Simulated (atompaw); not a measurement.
# Pseudopotential generation for Ga (Z = 31): PAW (atompaw), PBE, scalar-relativistic.

Input for atompaw 4.2.0.5:

```
Ga 31
GGA-PBE scalarrelativistic loggrid 1500 logderivrange -3 5 201
4 4 3 0 0 0
4 1 0
0 0 0
c
c
c
v
c
c
v
c
1
2.65 2.30 2.40 2.45
y
-0.05
n
y
-0.05
n
custom polynom2 7 10 vanderbiltortho sinc
bessel
1.85
2.65
2.65
2.65
PWSCFOUT
UPFDX 0.0125d0 UPFXMIN -7.d0 UPFZMESH 31.d0
END
```

Command:

```bash
atompaw < Ga.input > Ga.log
```

Resulting log (summary file):

```
[... start of the log left out ...]
   4  1      0.0000000E+00 -6.6648335E-01

 Total energy
   Total                    :    -3887.45758592372522
   Valence                  :     -152.87766552360003

 PAW parameters:
       lmax =            1
         rc =    2.6616381900736852
        irc =         1095
   rc_shape =    2.3073155593767201
    rc_vloc =    2.4063275908263626
    rc_core =    2.4677625121487390
   Vloc: truncated form - Vps(r)=A.sin(qr)/r for r<rc
   Projector type: improved polynomial pseudization + Vanderbilt ortho.
   Sinc^2 compensation charge shape zeroed at   2.3073E+00

 Number of basis functions     4
 No.   n  nodes  l      Energy         Cp coeff         Occ
  1    4    3    0   -0.1200387E+01  0.1205300E+02  0.2000000E+01
  2  999    4    0   -0.5000000E-01  0.1409808E+00  0.0000000E+00
  3    4    2    1   -0.6664834E+00 -0.7222918E+02  0.0000000E+00
  4  999    3    1   -0.5000000E-01 -0.7048198E+01  0.0000000E+00

 Eigenvalues of overlap operator (in the basis of projectors):
    1       -2.85711345E+02
    2        4.08774420E-01
    3        7.27919648E+00
    4        2.01117113E+03

The overlap operator has at least one negative eigenvalue!
It might be not positive definite...
Program is stopping.
This probably means that your projectors are too similar
or that your PAW basis is incomplete.
Advice: try to change your input parameters (f.i. : reference energies).
```

The run stopped because the overlap operator built from these waves and projectors is not positive definite.

The run took about 3.3 s on one core of a shared server CPU.
